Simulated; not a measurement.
Consider the cleavage of the Al–Si bond: `F[Si](F)(F)[AlH2]` + `OB1CC1` → `[AlH2][O]B1CC1` + `F[SiH](F)F`.

Calculated with an electronic-structure code (gas phase, PBE0-D4/def2-TZVP geometries, no zero-point term in ΔE). CBS: MP2 limit from def2 TZ/QZ plus the TZ coupled-cluster correction, frozen cores. Functionals use def2-TZVPP. One conformer a species, not always the lowest.

CCSD(T)/CBS gives -1.63 eV.

Q: Another level gave -1.61 eV. Which?
A. PBE/def2-TZVPP
B. SCS-MP2/def2-TZVPP
C. r2SCAN/def2-TZVPP
D. CCSD/def2-TZVPP

A: C. r2SCAN -1.61, CCSD/def2-TZVPP -1.66, PBE -1.35, SCS-MP2/def2-TZVPP -1.75 eV.

Largest T1 diagnostic among the species: 0.013.

From PBE to PBE0 (25 % exact exchange), in def2-TZVPP and without D4, ΔE moves by −0.08 eV. In def2-TZVPP, CCSD(T) changes the Hartree–Fock value by +0.19 eV (the triples alone add +0.02 eV) and MP2 changes it by +0.08 eV.

CCSD(T)/CBS has its own doubt, a few kJ/mol and more with outer-core shells, so smaller differences from it don't rank the levels.

Wall times of runs on species here: CCSD(T)/def2-TZVPP single point (4 runs), 17 s to 1.8 min each. They ran on 2 to 4 threads of various AMD EPYC and Arm Neoverse processors (where recorded). Some shared hosts; development build.
